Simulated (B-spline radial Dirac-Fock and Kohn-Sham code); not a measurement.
# EELS cross sections of the Sg N6 edge

System: atomic seaborgium in the configuration 1s2 2s2 2p6 3s2 3p6 3d10 4s2 4p6 4d10 4f14 5s2 5p6 5d10 5f14 6s2 6p6 6d4 7s2 (predicted ground configuration). Method: the first Born approximation with generalised oscillator strengths from a Dirac-Hartree-Slater potential (longitudinal and transverse terms; continuum final states only, so no white lines or fine structure). Computed with a radial atomic solver. The edge is taken at 797.8 eV (orbital energy of the model).

Generalised oscillator strength df/dE of the whole subshell in 10⁻³ per eV, against momentum transfer:

```
q (1/a₀)  3 eV above  15 eV above  30 eV above  250 eV above
  0.0400       0.243        0.291        0.347          11.9
  0.0527       0.243        0.291        0.347          11.9
  0.0695       0.243        0.291        0.347          11.9
  0.0916       0.243        0.292        0.348          11.9
   0.121       0.243        0.292        0.348          11.9
   0.159       0.242        0.292        0.349          11.9
   0.210       0.242        0.293        0.350          11.9
   0.277       0.242        0.294        0.352          11.8
   0.365       0.242        0.297        0.355          11.8
   0.481       0.241        0.301        0.362          11.8
   0.634       0.240        0.308        0.372          11.7
   0.836       0.238        0.319        0.390          11.6
    1.10       0.234        0.338        0.421          11.3
    1.45       0.227        0.368        0.471          11.0
    1.91       0.215        0.412        0.547          10.3
    2.52       0.194        0.471        0.652          9.33
    3.33       0.160        0.530        0.769          7.82
    4.39       0.115        0.550        0.837          5.82
    5.78      0.0836        0.488        0.764          3.60
    7.62      0.0944        0.355        0.535          1.77
    10.0      0.0997        0.208        0.277         0.700
    13.2      0.0493       0.0840        0.104         0.253
    17.5      0.0200       0.0315       0.0394        0.0955
    23.0      0.0120       0.0166       0.0195        0.0371
    30.3     0.00230      0.00404      0.00514       0.00895
    40.0    0.000258     0.000623     0.000880       0.00146
```

As q goes to zero the values tend to the optical oscillator strength. At 250 eV above the edge the largest value on this grid is at q = 0.0400 per a₀; a free electron at rest would take up the loss of 1048 eV at q = 8.78 per a₀, where the Bethe ridge forms once the loss is well above the edge energy.
